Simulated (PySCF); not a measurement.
Isomers of C7H7FO, one conformer each; single-point electronic energies without zero-point terms and without any empirical dispersion term.

Level: PBE0/pcSseg-1 in PySCF, non-relativistic, each on one gas-phase PBE0-D3(BJ)/def2-SVP geometry that isn't relaxed in the solvent. The solvent is an IEF-PCM continuum (cavity from Bondi-type radii × 1.2). Only the electrostatic response of the medium enters.

```
            isomer  relative energy, gas (kcal/mol)  dipole (D)
`OCC1=CC=C(F)C=C1`                              0.0        1.36
     `FCOc1ccccc1`                              0.6        1.56
```

Question: How do the relative energies look in chloroform (ε = 4.711)?

Answer: 
| isomer | relative energy, solvent (kcal/mol) | E(solvent) − E(gas) (kcal/mol) | dipole in solvent (D) |
| --- | --- | --- | --- |
| `OCC1=CC=C(F)C=C1` | 0.0 | -4.4 | 1.69 |
| `FCOc1ccccc1` | 1.4 | -3.6 | 1.81 |

The order is unchanged. Conformers: `[OH:1][CH2:2][c:3]1[cH:4][cH:5][c:6]([F:7])[cH:8][cH:9]1` with H–O1–C2–C3 59°, O1–C2–C3–C4 30°; `[F:1][CH2:2][O:3][c:4]1[cH:5][cH:6][cH:7][cH:8][cH:9]1` with F1–C2–O3–C4 -77°, C2–O3–C4–C5 22°. `OCC1=CC=C(F)C=C1` gains most from the continuum, while `FCOc1ccccc1` has the largest gas-phase dipole. The gains span 0.8 kcal/mol, the gas-phase energies 0.6 kcal/mol.

Time and hardware: 4 timed runs behind this (PBE0/pcSseg-1 NMR shielding; inputs of 16 atoms) took 21 to 70 s of wall time each, on one thread of Arm Neoverse V1 (where recorded). Some hosts were shared with other jobs, which can slow a run.
